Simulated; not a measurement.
Reactions of C3H10BN, SMILES `CB(C)CN`.

Program: an electronic-structure code. Geometries: PBE0-D4/def2-TZVP. ΔE: electronic, gas phase. CCSD(T)/CBS is the MP2 limit (def2-TZVPP, def2-QZVPP) plus CCSD(T) − MP2 in def2-TZVPP, frozen cores. This one scheme is used for every species. DFT in def2-TZVPP. For Ga outer-core shells are correlated without core-valence functions, which leaves a few kJ/mol of doubt a bond. Scalar relativity is left out up to krypton. Each species was taken in one conformer, which may not be the lowest.

```
                                              reaction  CCSD(T)/CBS(def2) (eV)
                   `CB(C)CN` + `OCO` → `NCOCO` + `CBC`                       ?
             `CB(C)CN` + `CC(O)S` → `COC(C)S` + `CBCN`                       ?
       `CB(C)CN` + `C=C=C(C)F` → `C=C=C(F)CC` + `CBCN`                       ?
                   `CB(C)CN` + H₂S → `CB(C)S` + CH₃NH₂                   -0.92
`CB(C)CN` + `[SH][GaH][Cl]` → `C[S][GaH][Cl]` + `CBCN`                    0.66
                       `CB(C)CN` + H₂ → `CB(C)C` + NH₃                   -1.11
                 `CB(C)CN` + `CSCO` → `COCSC` + `CBCN`                    0.97
                   `CB(C)CN` + NH₃ → `CB(C)N` + CH₃NH₂                   -1.32
               `CB(C)CN` + `C=S` → `CB(C)C=S` + CH₃NH₂                   -0.21
                   `CB(C)CN` + `CBO` → `CBOCN` + `CBC`                    0.72
```

(1) Fill in the missing values. (An estimate is asked.)

Largest T1 diagnostic: 0.016, for `C=S`.

Results:

(1) Computed: `CB(C)CN` + `OCO` → `NCOCO` + `CBC`: +0.73 eV; `CB(C)CN` + `CC(O)S` → `COC(C)S` + `CBCN`: +0.83 eV; `CB(C)CN` + `C=C=C(C)F` → `C=C=C(F)CC` + `CBCN`: +0.54 eV.

Wall times of runs on species here (2 to 15 atoms): PBE0-D4/def2-TZVPP single point (24 runs), 0.05 to 3.9 s each on 2 to 4 threads; CCSD(T)/def2-TZVPP single point (24 runs), 0.1 s to 13 min each on 2 to 4 threads, plus one NVIDIA H100 GPU for one of the runs. They ran on various AMD EPYC, Arm Neoverse and Intel Xeon processors (where recorded). Some hosts and some GPUs were shared, and the program was a development build.
